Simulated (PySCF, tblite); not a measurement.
Species: C9H9N.
Numbering: `[CH:1]#[C:2]/[C:3]([C:4]#[N:5])=[CH:6]/[CH2:7][C:8](=[CH2:9])[CH3:10]` (hydrogens: H11 on C1; H12 on C6; H13, H14 on C7; H15, H16 on C9; H17, H18, H19 on C10)

The geometry is computed with GFN2-xTB (gas phase).

Give the optimised bond lengths and angles.

| bond | length (pm) | order |
| --- | --- | --- |
| C1≡C2 | 120.0 | triple |
| C2–C3 | 141.8 | single |
| C3–C4 | 141.9 | single |
| C4≡N5 | 114.6 | triple |
| C3=C6 | 134.4 | double |
| C6–C7 | 149.1 | single |
| C7–C8 | 151.4 | single |
| C8=C9 | 132.2 | double |
| C8–C10 | 149.6 | single |
| C1–H11 | 104.9 | single |
| C6–H12 | 108.2 | single |
| C7–H13, C7–H14 | 109.3 | single |
| C9–H15 | 107.7 | single |
| C9–H16 | 107.7 | single |
| C10–H17, C10–H18, C10–H19 | 108.9 | single |

Bonds in one row agree within 1 pm and their mean is given. Orders are formal, as drawn. A selection of angles:
| angle | degrees |
| --- | --- |
| C2–C1–H11 | 179.1 |
| C1–C2–C3 | 178.2 |
| C2–C3–C4 | 114.4 |
| C2–C3–C6 | 123.4 |
| C4–C3–C6 | 122.2 |
| C3–C4–N5 | 179.1 |
| C3–C6–C7 | 124.4 |
| C3–C6–H12 | 119.0 |
| C7–C6–H12 | 116.6 |
| C6–C7–C8 | 109.7 |
| C6–C7–H13 | 108.9 |
| C8–C7–H13 | 109.2 |
| H13–C7–H14 | 109.0 |
| C7–C8–C9 | 121.8 |
| C7–C8–C10 | 115.0 |
| C9–C8–C10 | 123.3 |
| C8–C9–H15 | 121.8 |
| C8–C9–H16 | 122.1 |
| H15–C9–H16 | 116.1 |
| C8–C10–H17 | 110.4 |
| C8–C10–H19 | 111.1 |
| H17–C10–H18 | 107.5 |
| H17–C10–H19 | 108.8 |

Torsions: C2–C3–C6–C7 179° (antiperiplanar); C3–C6–C7–C8 -115° (anticlinal); C6–C7–C8–C9 -100° (anticlinal). The mirror-image conformer, all signs reversed, is as good.

Of the pairs four or more bonds apart, C4···H14 is among the closest relative to their van der Waals radii: 2.49 Å, 86 % of the sum of Bondi's values. The C–C distances run from 1.200 Å (C1≡C2, drawn triple) to 1.514 Å (C7–C8, drawn single), a spread of 0.314 Å.

Point group: C1 (no symmetry element, even within 0.4 Å). Its GFN2-xTB frequencies are all real (lowest 17 cm⁻¹). One conformer, not necessarily the lowest.

One of the runs behind this, the PBE0/pcSseg-1 NMR shielding run (19 atoms in its input), took 40 s on one thread (processor not recorded).
